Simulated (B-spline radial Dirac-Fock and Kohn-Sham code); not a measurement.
**How the binding energies of Np⁵⁴⁺ add up**

System: the Np⁵⁴⁺ ion, configuration 1s2 2s2 2p6 3s2 3p6 3d10 4s2 4p6 4d3; nuclear rms radius 5.7436 fm (A = 237).

Calculated with a radial B-spline solver, using ΔSCF Dirac-Fock with Breit, self-energy and vacuum polarisation, finite nucleus, configuration average. No correlation. Energies are counted from the vacuum level.

All terms are in eV, carry their sign (relaxation lowers the binding energy) and add up to the binding energy; ⟨r⟩ is the mean radius of the orbital in the initial state.

| subshell | −ε (Koopmans) | relaxation | Gaunt | retardation | QED | binding energy | ⟨r⟩ (bohr) |
| --- | --- | --- | --- | --- | --- | --- | --- |
| 1s | 122456.4 | -68.51 | -555.68 | 54.32 | -266.15 | 121620.4 | 0.013 |
| 2s | 25514.4 | -27.77 | -69.53 | 5.58 | -44.41 | ? | 0.056 |
| 2p1/2 | 24691.9 | -33.27 | -114.95 | 10.82 | -3.72 | 24550.8 | 0.045 |
| 2p3/2 | 20643.8 | -27.45 | -73.08 | 17.25 | -5.86 | 20554.7 | 0.055 |
| 3s | 8616.1 | -7.10 | -15.27 | 1.33 | -10.74 | 8584.3 | 0.143 |
| 3p1/2 | 8250.9 | -8.14 | -24.53 | 2.00 | -1.24 | 8219.0 | 0.134 |
| 3p3/2 | 7278.0 | -6.46 | -15.50 | 3.79 | -1.66 | 7258.1 | 0.152 |
| 3d3/2 | 6715.1 | -8.63 | -11.29 | 1.10 | 0.71 | 6697.0 | 0.131 |
| 3d5/2 | 6519.1 | -7.96 | -8.18 | 1.21 | 0.23 | 6504.4 | 0.136 |
| 4s | 3992.9 | -1.07 | -5.05 | 0.53 | -3.47 | 3983.8 | 0.290 |
| 4p1/2 | 3819.9 | -1.21 | -7.82 | 0.72 | -0.38 | 3811.2 | 0.285 |
| 4p3/2 | 3502.2 | -0.95 | -4.98 | 1.34 | -0.55 | 3497.0 | 0.311 |
| 4d | 3223.2 | -1.05 | -2.85 | 0.50 | 0.12 | 3219.9 | 0.305 |

Q: Which binding energy belongs in the row of 2s?

A: 25378.3 eV, the sum of the terms in that row (to rounding).

For the deepest level, K (1s), the Breit terms make up -0.412 % of the binding energy, QED -0.219 % and orbital relaxation -0.056 %.

Going to the tabulated ground configuration of the next ion removes an electron from N4,5 (4d), computed at 3219.9 eV. NIST lists 3255 ± 5 eV as the ionisation energy of this species (theoretical), +35.10 eV from the computed value. Where a p, d or f shell is open in either ion the computed value averages over both j values and all terms, while the table refers to the lowest levels; that difference holds spin-orbit splitting (largest in heavy or highly charged ions), term energies where several electrons share open shells, and correlation, and it can reach 10 % or more.
